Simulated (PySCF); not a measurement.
C2H3S (SMILES [CH-]1CS1), charge -1, singlet, geometry from GFN2-xTB (in this run its highest filled SCF level lies above zero, so its values depend strongly on the basis, on diffuse functions most of all); PySCF with B3LYP/6-31G*, TDA.

Here is a job for PySCF.
```python
from pyscf import gto, scf, dft, tdscf

mol = gto.M(
    atom='''
C    -0.08006124   -0.81117984   -0.86736060
S    -0.01910505   -0.02765062    0.83476936
C    -0.01840078    0.66796604   -0.83271756
H     0.96693948   -1.19518896   -1.04221518
H     0.86871850    1.27326695   -1.08423864
H    -0.93920506    1.22361479   -1.02938693
''',
    basis='6-31g*',
    charge=-1,
    verbose=3,
)

mf = dft.RKS(mol)
mf.xc = 'b3lyp'
mf.kernel()
td = mf.TDA()
td.nstates = 10
td.kernel()
td.analyze()
```

It wrote (shortened):

```
converged SCF energy = -476.111812902202
Excitation energies (eV)
[3.74506189 4.65141476 5.42212855 5.83156992 6.06545383 7.0518736
 7.31516831 7.47436187 7.66178957 8.26947855]

** Singlet excitation energies and oscillator strengths **
Excited State   1:      3.74506 eV    331.06 nm  f=0.0259
Excited State   2:      4.65141 eV    266.55 nm  f=0.0033
Excited State   3:      5.42213 eV    228.66 nm  f=0.0218
Excited State   4:      5.83157 eV    212.61 nm  f=0.0148
Excited State   5:      6.06545 eV    204.41 nm  f=0.0439
Excited State   6:      7.05187 eV    175.82 nm  f=0.0054
Excited State   7:      7.31517 eV    169.49 nm  f=0.0305
Excited State   8:      7.47436 eV    165.88 nm  f=0.0212
Excited State   9:      7.66179 eV    161.82 nm  f=0.0195
Excited State  10:      8.26948 eV    149.93 nm  f=0.0153
```
